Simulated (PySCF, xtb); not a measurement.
B(F)2(Cl)(HOMe) (CH4BClF2O), SMILES OC.ClB(F)F (of its parts, which are bonded in the computed structure), neutral, multiplicity 1.

Coordinates come from a B3LYP-D3(BJ)/def2-SVP optimisation.

The numbers are results of IEF-PCM-ωB97X/def2-SVP (PySCF), not measurements.

The values are the electrostatic part of the solvation free energy, E(continuum) − E(gas) at the gas-phase geometry, in a cavity of scaled van der Waals radii (PySCF's table); cavitation and dispersion terms are not included. In vacuum the orbital gap is 13.57 eV. The dipole moment in vacuum is 5.73 D.

```
solvent                ε  ΔG(elec) (kcal/mol)  dipole (D)  gap (eV)
-----------------  -----  -------------------  ----------  --------
water              78.36                -11.4        6.65     15.21
dimethylsulfoxide  46.83                -11.3        6.63     15.18
ethylethanoate      5.99                 -8.9        6.45     14.85
```

For comparison, GFN2-xTB/ALPB(water) (xtb, at the GFN2-xTB geometry, all terms of that model) gives -12.1 kcal/mol.
